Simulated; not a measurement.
Born–Oppenheimer molecular dynamics of FGeH₄ (6 atoms, charge 0, multiplicity 2). It starts at the highest image of a converged band, a first-order saddle point between two minima.

These are results of UKS r2SCAN-D4/def2-SVPD, not measurements.

| Item | Value |
| --- | --- |
| ensemble | NVE (velocity Verlet) |
| time step | 0.5 fs |
| steps asked | 200 |
| starting velocities drawn for | 100 K |
| seed | 5719 |

Frames 2.5 fs apart, positions in Å, forces in eV/Å.

Velocities at 0 fs (Å/ps):

```
Ge 0.23 -0.06 0.63
H -10.29 -2.82 6.29
H 3.92 5.31 -4.11
H -12.69 3.61 -4.79
H -14.28 3.69 12.28
F 0.89 -0.30 -2.93
```

```xyz
6
Properties=species:S:1:pos:R:3:forces:R:3 time_fs=0 energy_less_start_eV=0.000 T=100
Ge -0.030 0.000 0.204 0.00 0.00 0.00
H 0.849 0.000 1.682 0.00 0.00 0.00
H 1.304 0.000 -0.603 0.00 0.00 0.00
H -0.788 1.287 -0.096 0.00 0.00 0.00
H -0.788 -1.287 -0.096 0.00 0.00 0.00
F -0.547 0.000 2.181 0.00 0.00 0.00
6
Properties=species:S:1:pos:R:3:forces:R:3 time_fs=2.5 energy_less_start_eV=0.010 T=80
Ge -0.029 0.000 0.205 -0.15 0.26 -0.32
H 0.824 -0.007 1.698 0.06 0.01 0.02
H 1.312 0.013 -0.613 -0.18 -0.04 0.08
H -0.817 1.293 -0.107 0.22 -0.28 0.08
H -0.823 -1.278 -0.066 0.12 0.03 -0.05
F -0.545 -0.001 2.174 -0.06 0.03 0.19
6
Properties=species:S:1:pos:R:3:forces:R:3 time_fs=5 energy_less_start_eV=0.024 T=55
Ge -0.029 0.000 0.207 -0.23 0.27 -0.50
H 0.802 -0.013 1.714 0.09 0.02 0.03
H 1.310 0.023 -0.617 -0.22 -0.08 0.09
H -0.834 1.284 -0.114 0.27 -0.27 0.10
H -0.850 -1.267 -0.039 0.20 0.01 -0.11
F -0.543 -0.001 2.167 -0.12 0.05 0.38
6
Properties=species:S:1:pos:R:3:forces:R:3 time_fs=7.5 energy_less_start_eV=0.030 T=42
Ge -0.028 0.000 0.207 -0.21 0.06 -0.47
H 0.786 -0.019 1.733 0.11 0.02 0.02
H 1.295 0.029 -0.617 -0.08 -0.10 0.01
H -0.836 1.260 -0.114 0.12 0.02 0.06
H -0.867 -1.256 -0.018 0.21 -0.07 -0.15
F -0.541 -0.002 2.162 -0.16 0.07 0.54
6
Properties=species:S:1:pos:R:3:forces:R:3 time_fs=10 energy_less_start_eV=0.042 T=19
Ge -0.028 0.001 0.208 -0.15 -0.21 -0.34
H 0.776 -0.023 1.752 0.10 0.03 -0.01
H 1.276 0.029 -0.616 0.13 -0.11 -0.10
H -0.830 1.238 -0.112 -0.09 0.37 -0.01
H -0.871 -1.249 -0.007 0.18 -0.15 -0.18
F -0.540 -0.002 2.159 -0.17 0.08 0.64
6
Properties=species:S:1:pos:R:3:forces:R:3 time_fs=12.5 energy_less_start_eV=0.045 T=13
Ge -0.028 0.001 0.208 -0.15 -0.24 -0.28
H 0.772 -0.026 1.770 0.06 0.03 -0.06
H 1.264 0.023 -0.621 0.24 -0.09 -0.14
H -0.829 1.236 -0.110 -0.12 0.41 -0.02
H -0.864 -1.251 -0.006 0.14 -0.18 -0.17
F -0.539 -0.002 2.157 -0.16 0.08 0.68
6
Properties=species:S:1:pos:R:3:forces:R:3 time_fs=15 energy_less_start_eV=0.033 T=36
Ge -0.029 0.001 0.208 -0.19 -0.03 -0.39
H 0.771 -0.026 1.785 0.02 0.03 -0.12
H 1.266 0.011 -0.633 0.14 -0.06 -0.05
H -0.834 1.256 -0.108 0.06 0.09 0.04
H -0.849 -1.263 -0.015 0.11 -0.10 -0.14
F -0.539 -0.002 2.157 -0.14 0.07 0.66
6
Properties=species:S:1:pos:R:3:forces:R:3 time_fs=17.5 energy_less_start_eV=0.029 T=45
Ge -0.029 0.001 0.208 -0.13 0.14 -0.56
H 0.771 -0.025 1.793 -0.03 0.03 -0.16
H 1.276 -0.005 -0.648 -0.05 0.00 0.10
H -0.835 1.282 -0.105 0.23 -0.25 0.10
H -0.827 -1.281 -0.033 0.09 0.02 -0.08
F -0.540 -0.002 2.160 -0.12 0.05 0.61
6
Properties=species:S:1:pos:R:3:forces:R:3 time_fs=20 energy_less_start_eV=0.026 T=50
Ge -0.029 0.001 0.207 0.04 0.10 -0.64
H 0.770 -0.022 1.791 -0.05 0.03 -0.17
H 1.283 -0.020 -0.658 -0.16 0.05 0.19
H -0.824 1.295 -0.096 0.23 -0.32 0.08
H -0.799 -1.298 -0.056 0.04 0.11 -0.02
F -0.540 -0.001 2.164 -0.10 0.03 0.55
6
Properties=species:S:1:pos:R:3:forces:R:3 time_fs=22.5 energy_less_start_eV=0.017 T=67
Ge -0.030 0.001 0.205 0.27 -0.15 -0.58
H 0.766 -0.018 1.780 -0.05 0.02 -0.13
H 1.281 -0.033 -0.657 -0.11 0.09 0.17
H -0.800 1.290 -0.082 0.03 -0.09 0.01
H -0.770 -1.308 -0.079 -0.05 0.12 0.03
F -0.542 0.000 2.171 -0.10 0.01 0.51
6
Properties=species:S:1:pos:R:3:forces:R:3 time_fs=25 energy_less_start_eV=0.017 T=67
Ge -0.030 0.001 0.204 0.43 -0.42 -0.45
H 0.760 -0.012 1.761 -0.02 0.01 -0.06
H 1.274 -0.041 -0.646 0.07 0.12 0.06
H -0.774 1.280 -0.068 -0.21 0.25 -0.08
H -0.743 -1.312 -0.101 -0.16 0.06 0.07
F -0.543 0.000 2.178 -0.11 -0.01 0.47
6
Properties=species:S:1:pos:R:3:forces:R:3 time_fs=27.5 energy_less_start_eV=0.020 T=61
Ge -0.030 0.001 0.202 0.39 -0.41 -0.37
H 0.752 -0.005 1.739 0.01 0.00 0.04
H 1.270 -0.041 -0.632 0.24 0.13 -0.06
H -0.761 1.284 -0.059 -0.28 0.31 -0.11
H -0.726 -1.312 -0.119 -0.25 0.00 0.08
F -0.545 0.001 2.188 -0.11 -0.03 0.42
```

Of the whole run (100 fs, mean temperature of the second half 1744 K): The conserved energy stayed within 1.7 meV per atom of its start (net change 0.42 meV per atom), so the integration is sound. The kinetic energy rose, since the run started high on the potential surface and went downhill. It ends in pieces (FH + GeH3), so much of that is their flight and rotation, not heat. A run of 0.1 ps of so small a system gives no equilibrium averages.

Time of the run: 6.7 min on 4 threads of Arm Neoverse V1, with other jobs on the host, peak memory 0.22 GiB.
